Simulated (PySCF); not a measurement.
[Lu(C6H6)2]3+ at several levels of theory

Computed with PySCF 2.14.0 (density fitting, no spin-orbit coupling) at the geometry relaxed with PBE:

```xyz
25
[Lu(C6H6)2]3+ (singlet in the valence; each metal's 4f electrons, 14 of them, lie in its core potential, out of spins and levels)
Lu   -0.4903   -0.2162    0.0001
C     1.4404    0.3825    1.7937
C     0.4613    1.4052    1.9395
C    -0.8583    1.0715    2.3510
C    -1.2017   -0.2846    2.6122
C    -0.2229   -1.3066    2.4648
C     1.0975   -0.9731    2.0533
H     2.4795    0.6468    1.5283
H     0.7381    2.4636    1.7831
H    -1.6078    1.8702    2.5057
H    -2.2167   -0.5384    2.9717
H    -0.4783   -2.3553    2.7075
H     1.8679   -1.7628    1.9819
C     1.4480   -0.3268   -1.8741
C     0.5036   -1.3155   -2.2632
C    -0.8291   -0.9379   -2.5900
C    -1.2155    0.4297   -2.5299
C    -0.2699    1.4197   -2.1419
C     1.0612    1.0420   -1.8150
H     2.4945   -0.6160   -1.6690
H     0.8142   -2.3733   -2.3512
H    -1.5523   -1.7023   -2.9317
H    -2.2395    0.7283   -2.8237
H    -0.5596    2.4868   -2.1374
H     1.8077    1.8172   -1.5658
```

```json
{"level": "PBE", "basis": "Lu lcecp-1-SVP with ECP60, C def2-SVP, H def2-SVP", "state": "singlet", "HOMO (eV)": "-20.08", "gap (eV)": "3.51", "charge on Lu1 (e)": "1.05", "population of f-type functions on Lu1 (polarisation alone where 4f lies in the core)": "0.03", "dipole about the centre of mass (D)": "0.50", "largest force component (eV/Å)": "0.01"}
{"level": "PBE0", "basis": "the same", "state": "singlet", "HOMO (eV)": "-21.05", "gap (eV)": "5.37", "charge on Lu1 (e)": "1.23", "population of f-type functions on Lu1 (polarisation alone where 4f lies in the core)": "0.03", "dipole about the centre of mass (D)": "0.41", "largest force component (eV/Å)": "0.27"}
{"level": "PBE", "basis": "Lu lcecp-1-TZVP with ECP60, C def2-TZVP, H def2-TZVP", "state": "singlet", "HOMO (eV)": "-19.91", "gap (eV)": "3.52", "charge on Lu1 (e)": "1.09", "population of f-type functions on Lu1 (polarisation alone where 4f lies in the core)": "0.03", "dipole about the centre of mass (D)": "0.59", "largest force component (eV/Å)": "0.32"}
```

In the lcecp rows the 4f levels are missing from HOMO and gap, and the state counts the valence alone.

Charges are Mulliken's, which hang on the basis. The relaxation used the grid (50, 194), these runs (75, 302) or, all-electron (x2c bases, spin-free X2C Hamiltonian), (99, 590).

Task: A further run in the first row's basis gives HOMO (eV) -23.18, gap (eV) 9.53, charge on Lu1 (e) 1.19, population of f-type functions on Lu1 (polarisation alone where 4f lies in the core) 0.03, dipole about the centre of mass (D) 0.30, largest force component (eV/Å) 0.26. Which level was it?
A. wB97X
B. B3LYP
C. r2SCAN

Result: A. The others give HOMO -20.77 eV (B3LYP); -20.28 eV (r2SCAN).

In the first row's basis the gap widens with exact exchange: 3.5 to 3.9 eV for PBE, r2SCAN (none); 4.9 to 5.4 eV for B3LYP, PBE0 (a fixed share); 9.5 eV for wB97X (rising or full at long range).

No frequency check is given that shows the relaxed geometry to be a minimum, and it was reached by following one of several unstable modes of a saddle point. An lcecp potential fixes the number of 4f electrons, so in runs with it no electron can move into or out of that shell.

Run times: 6 timed runs behind this (inputs of 25 atoms) took 40 to 88 s of wall time each (median 53 s), on 8 threads of Arm Neoverse V2. The hosts were shared with other jobs.
